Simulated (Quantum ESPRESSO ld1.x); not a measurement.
Cf XLIII, 56 electrons, occupied as [Kr] 4d10 4f10 (the NIST ground configuration). Calculated with ld1.x of Quantum ESPRESSO 7.5: scalar-relativistic Kohn-Sham, revPBE, spin-unpolarised, spherical densities, point nucleus.

Normalised radial functions P(r) = r R(r), r in bohr:

r               3s
0.0005121   0.4610
0.000651    0.5355
0.0008276   0.6190
0.001052    0.7109
0.001337    0.8097
0.0017      0.9122
0.002161    1.0129
0.002748    1.1032
0.003521    1.1719
0.004476    1.1961
0.00569     1.1549
0.007234    1.0210
0.009196    0.7665
0.01169     0.3721
0.01486    -0.1584
0.01889    -0.7782
0.02402    -1.3764
0.03053    -1.7715
0.03881    -1.7406
0.04934    -1.1095
0.06273     0.1063
0.07974     1.5862
0.1014      2.7552
0.1289      3.0877
0.1651      2.4757
0.2099      1.4443
0.2669      0.5897
0.3393      0.1582
0.4313      0.0255
0.5483      0.0022
0.697       0.0001
0.8861      0.0000

3s: eigenvalue -8305.8 eV, 2 radial nodes at r = 0.0139, 0.0616 bohr, <r> = 0.134 bohr, 90 % of the charge inside 0.197 bohr.

Time and hardware: the calculation behind this took 0.69 s of wall time on one thread of Intel Xeon at 2.6 GHz. The host was shared with other jobs, which can slow a run.
